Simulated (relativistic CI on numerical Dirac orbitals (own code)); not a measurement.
## One change at a time: Mc CXIV

Base calculation: Dirac-Coulomb-Breit CI, orbitals from a KLI potential per configuration, a model potential for QED, unscaled Slater integrals.

CI space: 1s2, 1s.2s, 1s.2p, 1s.3s, 1s.3p, 1s.3d, 1s.4s, 1s.4p, 1s.4d, 1s.4f, 1s.5s, 1s.5p, 1s.5d, 1s.5f, 1s.5g, 1s.6s, 1s.6p, 1s.6d, 2s2. Levels of other configurations are missing.

Variants: (1) non-relativistic limit; (2) one mean potential for all configurations. Shifts of the energy above 1s2 1S_0, in eV, for the lowest level and the first level of each name with at least 55 % of one term (blank where a level changes its place among those of its configuration and J or its character, or is not in the variant):

```
      Level    Base    Δ(1)  Δ(2)
   1s2 1S_0       0       0     0
1s.2p 3P°_1  165930  -32268    -5
 1s.2s 3S_1  166016  -32467    -4
1s.2p 3P°_0  166263  -32601    -6
 1s.2s 1S_0  166551  -32866    -1
1s.2p 3P°_2  180149  -46487    -4
1s.2p 1P°_1  180227  -46459    -4
1s.3p 3P°_1  201322  -43048    -5
 1s.3s 3S_1  201361  -43118    -5
1s.3p 3P°_0  201402  -43128    -6
 1s.3s 1S_0  201498  -43220    -4
1s.3p 3P°_2  205557  -47283    -5
 1s.3d 3D_2  205557  -47263    -5
 1s.3d 3D_1  205573  -47279    -5
```

At this charge energies of transitions that change n are usually good to better than 1 %, and those within a shell (Δn = 0) to a few per cent.

Ionisation energy from the two ground configurations alone: base 226457 eV.

LS names give the leading component of a level, which can be under half, so a name can repeat, a term be missing and a line seem to break the LS rules.

Time and hardware: 3 timed runs behind this took 0.18 to 1.7 s of wall time each, on one thread (processor not recorded).
